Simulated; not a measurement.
`C[O][Nb]([NH2])(=[S])[Cl]` + HCl → `[NH2][Nb](=[S])([Cl])[Cl]` + CH₃OH at 700 K and 1 bar (ligand exchange at the Nb–O bond).

Isolated molecules relaxed with PBE0-D4/def2-TZVP; ΔE leaves out vibrations. CCSD(T)/CBS adds triple-zeta CCSD(T) − MP2 to the extrapolated MP2 energy (def2 sets, frozen cores). This one scheme is used for every species. def2 core potentials past Kr. For Nb outer-core shells are correlated without core-valence functions, which leaves a few kJ/mol of doubt a bond. Each species was taken in one conformer, which may not be the lowest.

| species | CCSD(T)/CBS energy (Eh) | H − E (kJ/mol) | S (J/(mol·K)) |
| --- | --- | --- | --- |
| `C[O][Nb]([NH2])(=[S])[Cl]` | -1085.60252 | 278.4 | 554.8 |
| HCl | -460.38127 | 38.4 | 211.8 |
| `[NH2][Nb](=[S])([Cl])[Cl]` | -1430.37174 | 150.6 | 478.9 |
| CH₃OH | -115.61712 | 170.8 | 288.5 |

H − E and S are ideal-gas, rigid-rotor, harmonic terms from PBE0-D4/def2-TZVP, for one conformer and one mirror image of each species. 1 Eh = 2625.50 kJ/mol, R = 8.31446 J/(mol·K).

Task: By hand: ΔE, ΔH, ΔS and ΔG.

Result: ΔE = (-1430.37174) + (-115.61712) − (-1085.60252) − (-460.38127) = -0.00507 Eh = -13.3 kJ/mol. Δ(H − E) = 150.6 + 170.8 − 278.4 − 38.4 = 4.6, so ΔH = -8.7 kJ/mol. ΔS = 478.9 + 288.5 − 554.8 − 211.8 = 0.8 J/(mol·K). ΔG = -8.7 − 700 × (0.8)/1000 = -9.3 kJ/mol.

Task: By hand: the equilibrium constant, and the temperature at which ΔG would vanish if ΔH and ΔS stayed fixed.

Result: log₁₀ K = −ΔG/(RT ln 10) = 0.7. ΔH and −TΔS have one sign here, so there is no such temperature.

The number of gas molecules stays the same, so ΔS is small and ΔH decides. A doubt of 5 kJ/mol in ΔE shifts log₁₀ K by 0.4 here. Other conformers and mirror images would add mixing entropy, several J/(mol·K) or more a flexible species. These are equilibria of isolated gas molecules and say nothing of rates. Largest T1 diagnostic: 0.023 (customary marks: 0.02 for closed shells, 0.045 for open ones).

ΔS is within the doubt of such terms, so its sign, and with it that verdict, could turn.

Wall-clock times of runs on species here (2 to 11 atoms): PBE0-D4/def2-TZVP relaxation (4 runs), 0.65 to 23 s each on 2 to 4 threads, plus one NVIDIA H100 GPU for one of the runs; PBE0-D4/def2-TZVP vibrational analysis (4 runs), 1.5 s to 2.2 min each on 2 to 4 threads, plus one NVIDIA H100 GPU for one of the runs. The processor wasn't recorded. Some GPUs were shared, and the program was a development build.
